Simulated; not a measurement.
Spin states of SiHCl, started from a rough parent molecule geometry. Each multiplicity (1, 3) was relaxed separately from this start (or a copy with other small noise):

```xyz
3

Si     0.1475    -0.0402     0.7696
H      1.2055    -0.3347    -0.2432
Cl    -1.3530     0.3749    -0.5264
```

Charge 0. Energies are electronic, without zero-point terms. Runs at multiplicity 5 are not shown (unconverged, doubtful or too high), so this orders the listed states alone. The multiplicity alone is fixed; the spatial state is the one that the search reached.

Task: Which multiplicity is lowest with PBE/def2-TZVP (unrestricted), and by how much?

Result: Singlet < triplet. The singlet lies lowest; the triplet follows 30.1 kcal/mol above it.

```
state    ΔE (kcal/mol)  <S²>  point group                 bonding  Hessian
-------  -------------  ----  -----------  ----------------------  -------
singlet            0.0  0.00           Cs   same bonds, bent, 95°  minimum
triplet           30.1  2.00           Cs  same bonds, bent, 115°  minimum
```

- singlet: distances Si1–H2 1.544 Å, Si1–Cl3 2.096 Å; angles at Si1 95°.
- triplet: distances Si1–H2 1.505 Å, Si1–Cl3 2.064 Å; angles at Si1 115°.
